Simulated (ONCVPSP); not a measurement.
**What one change does to a pseudopotential (plutonium (Pu), ONCV)**

```json
{
  "Element": "Pu (Z = 94)",
  "Generator": "ONCVPSP 4.0.1",
  "Type": "optimised norm-conserving Vanderbilt (ONCV)",
  "Functional": "PBEsol",
  "Relativity": "scalar-relativistic",
  "Frozen core": "[Xe] 4f14 5d10",
  "Valence charge": "16",
  "Reference configuration": "5f6 6s2 6p6 7s2",
  "Partial waves": "6s+7s: rc 2.50 bohr, ncon 5, nbas 8, qcut 5.1 1/bohr, 2 projectors; 6p: rc 2.05 bohr, ncon 4, nbas 7, qcut 4.3 1/bohr, 2 projectors, debl 2.8 Ha; d scattering state at 0.42 Ha: rc 2.55 bohr, ncon 4, nbas 8, qcut 4.4 1/bohr, 2 projectors, debl 3.3 Ha; 5f: rc 1.40 bohr, ncon 4, nbas 8, qcut 11.3 1/bohr, 1 projector",
  "Local potential": "polynomial inside 1.00 bohr (lpopt 5, dvloc0 -1 Ha)",
  "Core correction": "Teter function fitted to the true core (icmod 2), fcfact 0.25"
}
```

In the d channel the program set the typed energies aside and used 0.050, 3.350 Ha.

All-electron outer shells of the reference configuration (PBEsol, scalar-relativistic, ld1.x):

```csv
shell,level (eV),outermost node (bohr),outermost maximum (bohr)
6s,-49.08,0.75,1.29
6p,-22.41,0.85,1.56
7s,-3.88,1.69,3.47
5f,-2.00,0.42,0.99
```

Change: f: nproj 0; local potential the f channel.

Cutoffs: the cutoffs (Ha) at which the residual kinetic energy of the hardest occupied pseudo-wave falls to 1 and 0.1 mHa per electron; they do not see the model core or the augmentation charge, which bear on the density cutoff. Errors are all-electron minus pseudo energies relative to the spin-unpolarised reference configuration.

How do hardness, ghosts and transferability respond?

The potential gets neither clearly harder nor softer (51 Ha and 58 Ha → 51 Ha and 58 Ha); both files keep a bound ghost (p, s); the lowest positive-energy flag moves from d at 30.3 eV to d at 87.6 eV; the errors of the 3 common tests hardly move; the range in which the p phases agree narrows (upper end at the end of the scan → -0.3); the range in which the d phases agree widens (upper end 1.1 → 2.4).

| quantity | base | changed |
| --- | --- | --- |
| cutoff, loose | 51 Ha | 51 Ha |
| cutoff, tight | 58 Ha | 58 Ha |
| bound ghosts | s, p | s, p |
| GHOST(+) flags under 300 eV | d at 30.3 eV | d at 87.6 eV |
| tests with a reliable result | 3 of 4 | 3 of 4 |
| error for 5f6 6s2 6p6 7s1, meV [ΔE 6.36 eV] | -4.4 | -4.4 |
| error for 5f6 6s2 6p6 7s0, meV [ΔE 18.01 eV] | -12 | -12 |
| error for 5f6 6s2 6p6 7s1.5, meV [ΔE 2.55 eV] | -1.3 | -1.3 |
| s: phases at 2.54 bohr within 0.05 rad from the reference energy up to (Ha; the scan ends near 5) | 3.4 | 3.9 |
| p: phases at 2.09 bohr within 0.05 rad from the reference energy up to (Ha; the scan ends near 5) | to the end of the scan | -0.3 |
| d: phases at 2.59 bohr within 0.05 rad from the reference energy up to (Ha; the scan ends near 5) | 1.1 | 2.4 |
| f: phases at 1.42 bohr within 0.05 rad from the reference energy up to (Ha; the scan ends near 5) | 4.6 | 3.8 |
| rms error of d²Exc/dni dnj with the model core, mHa | 1.30 | 1.30 |

 A true bound ghost makes a file unfit for plane-wave use even where its test errors are small: the radial tests pick states by their node count and pass the ghost by.

The phases are scanned on a grid, which can step over a narrow ghost, so a range of agreement may be shorter than given.

Timing: of two timed runs behind this, the shorter took 8.2 s of wall time and the longer 8.5 s, on one thread (processor not recorded).
